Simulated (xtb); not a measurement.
Pt atom, closed-shell 5d¹⁰ singlet, not the free atom's true ground state, which is a triplet (5d⁹6s¹) (GFN-xTB shapes and energies of metal compounds can be far from the true ones).

The xtb input:
```
$ xtb mol.xyz --gfn 2 --chrg 0 --uhf 0 --json

# file mol.xyz
1

Pt     0.00000000     0.00000000     0.00000000
```

### Question
What is the computed total energy (GFN2-xTB run with xtb)?

### Answer
-4.4375 Eh
